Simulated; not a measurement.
`F[C@H]1N[Si@@H]1[AlH2]` + HBr → `[AlH2][Br]` + `FC1N[SiH2]1` at 400 K and 1 bar (cleavage of the Al–Si bond).

Gas-phase electronic energies from the program, PBE0-D4/def2-TZVP geometries. CBS: MP2 limit from def2 TZ/QZ plus the TZ coupled-cluster correction, frozen cores. For Br outer-core shells are correlated without core-valence functions, which leaves a few kJ/mol of doubt a bond. Scalar relativity is left out up to krypton.

```tsv
species	CCSD(T)/CBS energy (Eh)	H − E (kJ/mol)	S (J/(mol·K))
`F[C@H]1N[Si@@H]1[AlH2]`	-726.58426	184.6	390.9
HBr	-2573.91920	27.6	207.2
`[AlH2][Br]`	-2816.58301	54.6	281.1
`FC1N[SiH2]1`	-483.98117	158.3	315.7
```

H − E and S are ideal-gas, rigid-rotor, harmonic terms from PBE0-D4/def2-TZVP, for one conformer and one mirror image of each species. 1 Eh = 2625.50 kJ/mol, R = 8.31446 J/(mol·K).

**Question.** By hand: ΔE, ΔH, ΔS and ΔG.

**Answer.** ΔE = (-2816.58301) + (-483.98117) − (-726.58426) − (-2573.91920) = -0.06072 Eh = -159.4 kJ/mol. Δ(H − E) = 54.6 + 158.3 − 184.6 − 27.6 = 0.7, so ΔH = -158.7 kJ/mol. ΔS = 281.1 + 315.7 − 390.9 − 207.2 = -1.3 J/(mol·K). ΔG = -158.7 − 400 × (-1.3)/1000 = -158.2 kJ/mol.

**Question.** By hand: the equilibrium constant, and the temperature at which ΔG would vanish if ΔH and ΔS stayed fixed.

**Answer.** log₁₀ K = −ΔG/(RT ln 10) = 20.7. ΔG = 0 at ΔH/ΔS = 122077 K, far beyond where these terms or the molecules hold.

The number of gas molecules stays the same, so ΔS is small and ΔH decides. A doubt of 5 kJ/mol in ΔE shifts log₁₀ K by 0.7 here. Other conformers and mirror images would add mixing entropy, several J/(mol·K) or more a flexible species. These are equilibria of isolated gas molecules and say nothing of rates. Largest T1 diagnostic: 0.015 (customary marks: 0.02 for closed shells, 0.045 for open ones).

Wall-clock times of runs on species here (2 to 10 atoms): PBE0-D4/def2-TZVP relaxation (4 runs), 2.5 to 71 s each; PBE0-D4/def2-TZVP vibrational analysis (4 runs), 3.5 s to 2.8 min each. They ran on 2 to 4 threads of AMD EPYC 7R13 or Arm Neoverse V1 (where recorded). Some hosts were shared, so the times are rough. The program was a development build.
